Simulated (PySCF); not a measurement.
Here is a job for PySCF.
```python
from pyscf import gto, scf, dft

mol = gto.M(
    atom='''
Cl    2.320800    0.135005   -1.774815
Si    1.576741    0.404398    0.066890
Cl    2.429626   -0.815942    1.409064
Cl    1.656960    2.324284    0.637571
O     0.000000    0.000000    0.000000
Si   -1.576741   -0.404398   -0.066890
Cl   -2.252034    0.197391   -1.855717
Cl   -2.483619    0.554955    1.441516
Cl   -1.671733   -2.395693    0.142382
''',
    basis='def2-sv(p)',
    charge=1,
    spin=3,
    verbose=5,
)

mf = dft.UKS(mol)
mf.xc = 'm062x'
mf = mf.density_fit(auxbasis='def2-universal-jkfit')
mf.kernel()
mf.analyze()
```

Problem. What does this run give for the <S^2>, number of basis functions, total energy, HOMO energy, nuclear repulsion energy?

Solution. 
```
Quantity                          Result
-------------------------  -------------
<S^2>                              3.764
number of basis functions            158
total energy               -3413.8648 Eh
HOMO energy                     -6.20 eV
nuclear repulsion energy    1350.7742 Eh
```

These values belong to the state on which the SCF converged, which isn't shown to be the lowest.
